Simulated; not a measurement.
# Two structures, one formula

The two ends of one reaction step of CH3BF2, singlet (PBE0-D4/def2-TZVP).

A:

B1  (-0.242, -0.045, 1.130)
F2  (1.793, -0.562, -1.248)
C3  (-0.735, 0.309, -0.115)
H4  (0.974, -0.282, -0.867)
F5  (0.257, -0.386, 2.249)
H6  (-1.364, -0.368, -0.681)
H7  (-0.682, 1.333, -0.467)
(Å)

B:

```xyz
7
angstrom
B 0.4986 -0.4264 0.5487
F 1.4839 -1.2006 0.1236
C -0.3974 0.3742 -0.4383
H 0.1804 0.7635 -1.2786
F 0.3123 -0.3979 1.8578
H -1.1475 -0.3025 -0.8635
H -0.9304 1.1898 0.0502
```

Computed with an electronic-structure code (basis: def2-TZVPP); correlated methods freeze the cores. B3LYP uses VWN-RPA correlation.

Problem. Which structure is lower at CCSD(T), and by how much? (Judge from chemistry; the value comes from the calculation.)

Solution. By the calculation: B, by 371.3 kJ/mol (electronic energy, against the other). By their contacts, A is a complex of CH₂BF ([CH2][B][F]) + HF and B is CH₃BF₂ ([CH3][B]([F])[F]).

All methods give the same order:

```json
{"method": "SPW92", "E(B) − E(A) (kJ/mol)": "-365.3"}
{"method": "PBE-D4", "E(B) − E(A) (kJ/mol)": "-349.0"}
{"method": "BLYP-D4", "E(B) − E(A) (kJ/mol)": "-341.8"}
{"method": "r2SCAN-D4", "E(B) − E(A) (kJ/mol)": "-369.5"}
{"method": "B97M-V", "E(B) − E(A) (kJ/mol)": "-370.7"}
{"method": "PBE0-D4", "E(B) − E(A) (kJ/mol)": "-367.4"}
{"method": "B3LYP-D4", "E(B) − E(A) (kJ/mol)": "-358.9"}
{"method": "r2SCAN0-D4", "E(B) − E(A) (kJ/mol)": "-379.8"}
{"method": "BHLYP-D4", "E(B) − E(A) (kJ/mol)": "-380.8"}
{"method": "CAM-B3LYP-D4", "E(B) − E(A) (kJ/mol)": "-372.2"}
{"method": "wB97X-V", "E(B) − E(A) (kJ/mol)": "-376.4"}
{"method": "wB97M-V", "E(B) − E(A) (kJ/mol)": "-367.2"}
{"method": "B2PLYP", "E(B) − E(A) (kJ/mol)": "-365.9"}
{"method": "PBE-QIDH", "E(B) − E(A) (kJ/mol)": "-380.4"}
{"method": "RPA on PBE", "E(B) − E(A) (kJ/mol)": "-367.5"}
{"method": "HF", "E(B) − E(A) (kJ/mol)": "-394.8"}
{"method": "MP2", "E(B) − E(A) (kJ/mol)": "-370.7"}
{"method": "CCSD", "E(B) − E(A) (kJ/mol)": "-376.2"}
{"method": "CCSD(T)", "E(B) − E(A) (kJ/mol)": "-371.3"}
```

The T1 diagnostic stays at or below 0.013.

Labels in which every atom is bracketed show which atoms are joined, not bond orders.

For scale, one of the runs: CCSD(T)/def2-TZVPP, 166 basis functions, launched by `dft run in.yaml --threads 2 --pin off --events-out ev --progress --plain --max-ram 4352MiB`. The run took 37 s on 2 CPU threads of an Arm Neoverse V1 (shared host), with 1.5 GiB of host memory at its peak.
